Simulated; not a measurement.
Results of a calculation; reference values are marked as such.
All-electron atom: Es in [Rn] 5f11 7s2 (the NIST ground configuration). Level of theory: scalar-relativistic Kohn-Sham, Slater X-alpha with alpha = 0.967, spin-polarised, spherical densities, finite nucleus; open shells are filled with parallel spins first (spin-orbit coupling, left out, can overturn this in heavy ions); Fermi nuclear charge, rms radius 5.85 fm (estimated from 0.836 A^(1/3) + 0.57 fm) (a radial shooting solver on a logarithmic mesh with Libxc functionals).

Normalised radial functions P(r) = r R(r), r in bohr:

```
   r/bohr * 6s down, o 5f up, + 5f down (the largest magnitude, 1.04, reaches the edge; | marks zero, & curves that meet)
 0.001558                             &  *
 0.002146                             &  *
 0.002955                             &   *
  0.00407                             &   *
 0.005604                             &   *
 0.007718                             &  *
  0.01063                             & *
  0.01464                            *&
  0.02016                          *  &
  0.02776                        *    &
  0.03823                        *    |&
  0.05264                            *|&
   0.0725                             |  & *
  0.09904                             |     & *
   0.1364                             | *        &
   0.1878                    *        |             &
   0.2587                    *        |           &
   0.3562                             | &    *
   0.4906                &            |              *
   0.6756    &                       *|
   0.9303  o+  *                      |
    1.281  *      &                   |
    1.764             *   &           |
     2.43                       &*    |
    3.346                           &*|
    4.608                            &*
    6.346                             &
    8.739                             &
    12.03                             &
```

6s down: eigenvalue -60.741 eV, 5 radial nodes at r = 0.0134, 0.0560, 0.144, 0.314, 0.670 bohr, <r> = 1.26 bohr, 90 % of the charge inside 1.80 bohr. 5f up: eigenvalue -10.526 eV, 1 radial node at r = 0.372 bohr, <r> = 1.08 bohr, 90 % of the charge inside 1.73 bohr. 5f down: eigenvalue -7.746 eV, 1 radial node at r = 0.372 bohr, <r> = 1.11 bohr, 90 % of the charge inside 1.79 bohr.

Time and hardware: the run behind this took 0.42 s (wall time) on one thread (processor not recorded).
